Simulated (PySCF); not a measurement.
Consider `Fc1cccc(F)c1` (C6H4F2). Atom numbers as in the mapped SMILES `[F:1][c:2]1[cH:3][cH:4][cH:5][c:6]([F:7])[cH:8]1`. These are map numbers, not IUPAC locants.

Energies: ωB97X-D3(BJ)/ma-def2-TZVP (PySCF, density fitting, integration grid level 2) on PBE0-D3(BJ)/def2-SVP structures. ωB97X-D3(BJ) is ωB97X-V with D3(BJ) in place of VV10. Zero-point and thermal terms (298.15 K, 1 bar) come from unscaled PBE0-D3(BJ)/def2-SVP harmonic frequencies, with soft modes damped to free rotors in the entropy.

Task: What are the vertical and the adiabatic ionisation energy for forming the radical cation?

Result: 9.41 eV vertical and 9.19 eV adiabatic, the latter with zero-point energy.

Task: Where does the unpaired spin of the relaxed radical cation sit?

Result: C5 (aromatic carbon) 0.39, C3 (aromatic carbon) 0.39, C2 (aromatic carbon) 0.18, C6 (aromatic carbon) 0.18 (intrinsic atomic orbital populations).

Task: What oxidation potential follows in acetonitrile (IEF-PCM), given that Fc+/Fc comes at 4.54 V absolute with this functional and basis?

Result: In the gas phase ΔG of oxidation is 9.159 eV, and solvation is -12.8 kJ/mol for the parent and -232.7 kJ/mol for the product, so the absolute potential is 6.88 V, or 2.34 V against Fc+/Fc. Fc+/Fc in acetonitrile, 4.54 V, is ωB97X-D3(BJ)/ma-def2-TZVP on PBE0-D3(BJ)/def2-SVP structures with GFN2-xTB thermal terms. Benchmark calculations put it near 5.0 V in acetonitrile and DMSO, so it is about 0.5 V low, and the value against it can read up to that much too high. The solvent is electrostatics only, on gas-phase structures; the absolute scale refers to an electron at rest in vacuum.

Task: How far is −ε(HOMO) from the vertical value by ΔSCF?

Result: −ε(HOMO) = 9.55 eV, which is 0.15 eV above the ΔSCF value.

Differences come from unrounded values, so a last digit can differ from that of the printed terms.

Timing: the PySCF run behind this (12 atoms in its input) took 24 min of wall time on one thread of Arm Neoverse V2, with a peak memory of 1.6 GiB. The host was shared, so the time is rough.
